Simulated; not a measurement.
Input:

Input:
```yaml
crystal:
  periodic: [false, false, false]
  atoms:
    - {symbol: Sb, position_ang: [-0.00000000, -0.00000000, -0.59102357]}
    - {symbol: Cl, position_ang: [0.00000000, 0.00000000, 1.77307070]}
basis:
  gaussian:
    orbitals: def2-TZVPD
hamiltonian:
  xc: {name: CAM-B3LYP}
magnetization: {spin_polarized: true, initial_magnetization: 2}
output: {forces: true}
```

Task: Predict the final energy.

Result: -700.48485 Eh (CAM-B3LYP/def2-TZVPD). The basis has 102 functions.
